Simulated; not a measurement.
The numbers below are computed, except where a source is named.
Kinetic energies: the exact non-interacting value of the Kohn-Sham orbitals and orbital-free approximations, as 100 (|E| - |E exact|)/|E exact|, negative where the magnitude is too small. Species: Ga2+ [Ar] 3d10 4s1; N [He] 2s2 2p3; Al2+ [Ne] 3s1. Level of theory: non-relativistic Kohn-Sham, exchange-only PBE, spin-polarised, spherical densities, point nucleus (a radial shooting solver on a logarithmic mesh with Libxc functionals). Every spin shell is full or empty, so the densities are truly spherical. Functionals are evaluated on that one density, not self-consistently.

[
 {"functional": "exact (hartree)", "Ga2+": "1922.20", "N": "54.3578", "Al2+": "240.932"},
 {"functional": "Thomas-Fermi", "Ga2+": "-6.27", "N": "-9.20", "Al2+": "-7.72"},
 {"functional": "TF + vW", "Ga2+": "+42.57", "N": "+71.78", "Al2+": "+57.29"},
 {"functional": "TF + vW/5", "Ga2+": "+3.50", "N": "+7.00", "Al2+": "+5.28"},
 {"functional": "LC94", "Ga2+": "-0.08", "N": "+0.09", "Al2+": "+0.14"},
 {"functional": "APBEK", "Ga2+": "+0.01", "N": "+0.18", "Al2+": "+0.27"},
 {"functional": "Perdew 92", "Ga2+": "-0.83", "N": "-0.18", "Al2+": "-0.49"},
 {"functional": "Thakkar", "Ga2+": "-0.54", "N": "+0.18", "Al2+": "0.00"},
 {"functional": "Pearson", "Ga2+": "-1.25", "N": "-3.20", "Al2+": "-1.84"},
 {"functional": "Ernzerhof", "Ga2+": "-0.46", "N": "+1.24", "Al2+": "+0.27"}
]

Cost: 3 timed runs behind this took 0.06 to 0.12 s of wall time each, on one thread (processor not recorded).
